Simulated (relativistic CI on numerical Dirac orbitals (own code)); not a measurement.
# Lr56+: computed level list

Computed by Dirac-Coulomb-Breit CI, orbitals from a KLI potential per configuration, model QED, unscaled Slater integrals (own radial code, finite nucleus).

Configurations in the expansion (outside the closed core [Ar] 3d10): 4s²4p⁶4d¹⁰4f, 4s²4p⁶4d⁹4f², 4s²4p⁵4d¹⁰4f², 4s²4p⁶4d¹⁰5s, 4s²4p⁶4d¹⁰5p, 4s4p⁶4d¹⁰4f², 4s²4p⁶4d⁹4f5s, 4s²4p⁶4d¹⁰5d, 4s²4p⁶4d⁹4f5p, 4s²4p⁶4d¹⁰5f, 4s²4p⁶4d¹⁰5g, 4s²4p⁵4d¹⁰4f5s, 4s²4p⁶4d¹⁰6s, 4s²4p⁶4d⁹4f5f, 4s²4p⁶4d¹⁰6p, 4s²4p⁶4d¹⁰6d, 4s²4p⁶4d¹⁰6f, 4s4p⁶4d¹⁰5s², 4s²4p⁶4d¹⁰7s, 4s²4p⁶4d¹⁰7p, 4s4p⁶4d¹⁰4f5p, 4s4p⁶4d¹⁰5p², 4s²4p⁶4d¹⁰8s, 4p⁶4d¹⁰4f³, 4p⁶4d⁹4f⁴, 4p⁵4d¹⁰4f⁴, 4p⁶4d⁹4f³5s. Double excitations out of closed p, d and f shells are left out; levels of such configurations are missing from the list, as are those of other unlisted configurations, and high levels can miss mixing partners. These lack a partner that the ground configuration has and come out too high: 4s²4p⁶4d⁹4f5p, 4s²4p⁵4d¹⁰4f5s, 4s²4p⁶4d⁹4f5f.

The lowest level is 4s²4p⁶4d¹⁰4f ²F°5/2, with 100 % of that term; Hund's rules for 4s²4p⁶4d¹⁰4f give ²F° with J = 5/2, in agreement.

| No. | Configuration | Term | J | E (eV) | % | Next component (%) |
| --- | --- | --- | --- | --- | --- | --- |
| 1 | 4s²4p⁶4d¹⁰4f | ²F° | 5/2 | 0.000 | 100 |  |
| 2 | 4s²4p⁶4d¹⁰4f | ²F° | 7/2 | 29.426 | 100 |  |
| 3 | 4d⁹4f²(3H) | ⁴F | 5/2 | 338.773 | 36 | 31 ⁴G |
| 4 | 4d⁹4f²(3H) | ⁴F | 3/2 | 339.012 | 85 | 12 ²D |
| 5 | 4d⁹4f²(3H) | ⁴G | 7/2 | 342.896 | 34 | 23 ²F |
| 6 | 4d⁹4f²(3H) | ²K | 13/2 | 345.012 | 45 | 31 ⁴K |
| 7 | 4d⁹4f²(3H) | ⁴H | 9/2 | 347.390 | 31 | 24 ²G |
| 8 | 4d⁹4f²(1D) | ²D | 5/2 | 348.968 | 24 | 24 ⁴F |
| 9 | 4d⁹4f²(3H) | ⁴I | 11/2 | 349.490 | 31 | 28 ²I |
| 10 | 4d⁹4f²(3F) | ⁴D | 3/2 | 353.298 | 34 | 18 ⁴F |
| 11 | 4d⁹4f²(3F) | ⁴G | 7/2 | 353.622 | 31 | 24 ²F |
| 12 | 4d⁹4f²(3F) | ⁴P | 1/2 | 356.310 | 55 | 21 ⁴D |
| 13 | 4d⁹4f²(3F) | ²H | 9/2 | 357.420 | 30 | 25 ²G |
| 14 | 4d⁹4f²(3H) | ⁴F | 7/2 | 366.638 | 41 | 24 ⁴D |
| 15 | 4d⁹4f²(1S) | ²D | 5/2 | 370.136 | 28 | 20 ⁴D |
| 16 | 4d⁹4f²(3F) | ⁴F | 9/2 | 370.512 | 42 | 38 ⁴G |
| 17 | 4d⁹4f²(3H) | ⁴K | 15/2 | 370.571 | 70 | 25 ²K |
| 18 | 4d⁹4f²(3H) | ⁴F | 5/2 | 371.300 | 43 | 33 ²F |
| 19 | 4d⁹4f²(3F) | ⁴H | 11/2 | 373.289 | 51 | 31 ⁴G |
| 20 | 4d⁹4f²(1I) | ²G | 7/2 | 373.864 | 38 | 33 ⁴D |
| 21 | 4d⁹4f²(3F) | ⁴H | 13/2 | 374.829 | 38 | 33 ²I |
| 22 | 4d⁹4f²(3H) | ²H | 9/2 | 376.942 | 46 | 31 ²G |
| 23 | 4d⁹4f²(1I) | ²L | 17/2 | 377.363 | 70 | 30 ⁴K |
| 24 | 4d⁹4f²(3F) | ⁴D | 5/2 | 377.439 | 33 | 31 ²F |
| 25 | 4d⁹4f²(3H) | ⁴I | 13/2 | 378.118 | 41 | 27 ²K |
| 26 | 4d⁹4f²(1G) | ²H | 11/2 | 378.774 | 35 | 26 ²I |
| 27 | 4d⁹4f²(1G) | ²D | 3/2 | 378.842 | 58 | 16 ²P |
| 28 | 4d⁹4f²(3H) | ⁴G | 9/2 | 378.856 | 52 | 21 ²H |
| 29 | 4d⁹4f²(3F) | ²G | 7/2 | 379.183 | 28 | 26 ²F |
| 30 | 4d⁹4f²(3F) | ⁴D | 1/2 | 380.433 | 45 | 42 ²P |
| 31 | 4d⁹4f²(3F) | ⁴P | 3/2 | 383.899 | 43 | 32 ²D |
| 32 | 4d⁹4f²(3F) | ⁴H | 11/2 | 384.315 | 57 | 18 ²H |
| 33 | 4d⁹4f²(3P) | ⁴D | 7/2 | 386.494 | 33 | 29 ²G |
| 34 | 4d⁹4f²(1I) | ²H | 9/2 | 386.681 | 42 | 36 ²G |
| 35 | 4d⁹4f²(1D) | ²D | 5/2 | 390.078 | 35 | 19 ²F |
| 36 | 4d⁹4f²(1I) | ²K | 15/2 | 390.222 | 55 | 33 ⁴I |
| 37 | 4d⁹4f²(3P) | ⁴F | 9/2 | 391.474 | 41 | 30 ²G |
| 38 | 4d⁹4f²(1I) | ²I | 13/2 | 392.085 | 55 | 25 ⁴H |
| 39 | 4d⁹4f²(1I) | ²H | 11/2 | 393.040 | 51 | 32 ²I |
| 40 | 4d⁹4f²(3P) | ⁴F | 7/2 | 394.070 | 52 | 31 ²F |
| 41 | 4d⁹4f²(3P) | ²P | 1/2 | 394.936 | 44 | 30 ⁴P |
| 42 | 4d⁹4f²(3P) | ²P | 3/2 | 395.424 | 32 | 24 ⁴D |
| 43 | 4d⁹4f²(3P) | ²F | 5/2 | 396.672 | 39 | 38 ⁴P |
| 44 | 4d⁹4f²(3H) | ⁴G | 5/2 | 397.584 | 39 | 24 ²D |
| 45 | 4d⁹4f²(3H) | ⁴K | 17/2 | 400.002 | 70 | 30 ²L |

Energies count from the lowest computed level; ° marks odd parity. Percentages are summed over parent terms; the parents shown are those of the largest component, closed shells are left out there.

The mean weight of the leading LS term, summed over parents, in these 45 levels is 46 %, and that of the leading jj configuration (from the same eigenvectors) 96 %, so jj coupling describes them better and the LS labels are nominal.

At this charge energies of transitions that change n are usually good to better than 1 %, and those within a shell (Δn = 0) to a few per cent.

LS names give the leading component of a level, which can be under half, so a name can repeat, a term be missing and a line seem to break the LS rules.

Cost: the run behind this took 5 s on one thread of Intel Xeon Platinum 8259CL (Skylake/Cascade Lake). The host was shared with other jobs, which can slow a run.
